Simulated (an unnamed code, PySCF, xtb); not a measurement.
Energy difference R1 + R2 → P1, each structure at its B3LYP-D3(BJ)/def2-TZVP stationary point, reached from a drawn start (curvature not checked).
R1, Cl4Ti (SMILES [Cl][Ti]([Cl])([Cl])[Cl]) (charge 0, multiplicity 1):
```json
[
 {"atom": "Ti", "x (Å)": "0.0000", "y (Å)": "0.0000", "z (Å)": "0.0000"},
 {"atom": "Cl", "x (Å)": "1.2567", "y (Å)": "1.2567", "z (Å)": "1.2567"},
 {"atom": "Cl", "x (Å)": "1.2567", "y (Å)": "-1.2567", "z (Å)": "-1.2567"},
 {"atom": "Cl", "x (Å)": "-1.2567", "y (Å)": "1.2567", "z (Å)": "-1.2567"},
 {"atom": "Cl", "x (Å)": "-1.2567", "y (Å)": "-1.2567", "z (Å)": "1.2567"}
]
```
R2: NH3 (SMILES N), charge 0, multiplicity 1.
P1, Cl4H3NTi (SMILES N.[Cl][Ti]([Cl])([Cl])[Cl]) (charge 0, multiplicity 1, Z-matrix in Å and degrees):
```
Ti
Cl 1 2.2121
Cl 1 2.2245 2 97.96
Cl 1 2.2246 2 98.05 3 -119.98
Cl 1 2.2247 2 98.05 3 119.99
N 1 2.3071 3 82.03 2 -179.99
H 6 1.0151 1 110.52 3 -59.94
H 6 1.0151 7 108.40 1 121.27
H 6 1.0151 7 108.41 8 117.46
```

```csv
level,reaction energy (kJ/mol)
GFN2-xTB,-125.4
SVWN5/def2-TZVPPD,-97.0
PBE-D4/def2-TZVPPD,-71.5
revPBE-D4/def2-TZVPPD,-71.7
r2SCAN-D3(BJ)/def2-TZVPPD,-76.8
r2SCAN-D4/def2-TZVPPD,-76.2
B3LYP-D4/def2-TZVPPD,-70.6
BHLYP/def2-TZVPPD,-63.8
wB97X-V/def2-TZVPPD,-75.4
B2PLYP/def2-TZVPPD,-61.4
MP2/def2-SVPD,-90.8
MP2/def2-QZVPPD,-74.1
SCS-MP2/def2-QZVPPD,-68.6
CCSD(T)/def2-SVPD,-92.3
```

P less R. No zero-point or thermal terms; no spin–orbit coupling. One arrangement of each flexible species, with no search for the lowest. No counterpoise correction.

Cores are frozen in the correlated methods.

The values were computed with the unnamed code; PySCF for the D3/D4 terms; xtb for the GFN methods. All values are computed, each at the level named.
